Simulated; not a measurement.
Am III, configuration [Rn] 5f6.75 7p0.25 (fractional occupations, a model configuration). Calculated with a radial shooting solver on a logarithmic mesh with Libxc functionals: Dirac Kohn-Sham, PBE, spin-unpolarised, spherical densities, point nucleus; open shells are shared between the two j in proportion to 2j + 1.

Radial electron density D(r) = 4 pi r^2 rho(r):

r (bohr)   D(r) (e/bohr)
0.0008641          23.18
0.001014           28.36
0.00119            34.52
0.001408           42.16
0.001652           50.65
0.001939           60.36
0.002275           71.25
0.002691           83.79
0.003158           96.49
0.003706           109.4
0.004349           122.0
0.005145           133.8
0.006037           142.7
0.007085           148.4
0.008314           150.3
0.009835           148.0
0.01154            142.7
0.01354            136.3
0.01589            131.6
0.0188             131.9
0.02206            139.1
0.02589            152.9
0.03039            169.3
0.03594            182.5
0.04218            184.8
0.0495             175.5
0.05809            160.3
0.06872            150.3
0.08064            155.2
0.09463            170.8
0.111              181.3
0.1314             170.4
0.1542             142.2
0.1809             118.0
0.2123             115.7
0.2511             128.9
0.2947             130.8
0.3458             109.1
0.4058             76.45
0.4801             52.49
0.5634             44.79
0.6611             42.19
0.7759             36.35
0.9178             27.34
1.077              20.06
1.264              15.22
1.483              11.58
1.755              7.935
2.059              4.777
2.416              2.429
2.836              1.054
3.354             0.4005
3.936             0.1735
4.619            0.09160
5.421            0.05068
6.412            0.02285
7.525           0.007955
8.831           0.001916
10.36          0.0003012

D(r) has 4 maxima, at r = 0.00825, 0.0402, 0.113, 0.276 bohr, and minima at 0.0172, 0.0709, 0.199 bohr, inside which lie 2.09, 10.89, 30.27 electrons.

Cost: the calculation behind this took 0.19 s of wall time on one thread (processor not recorded).
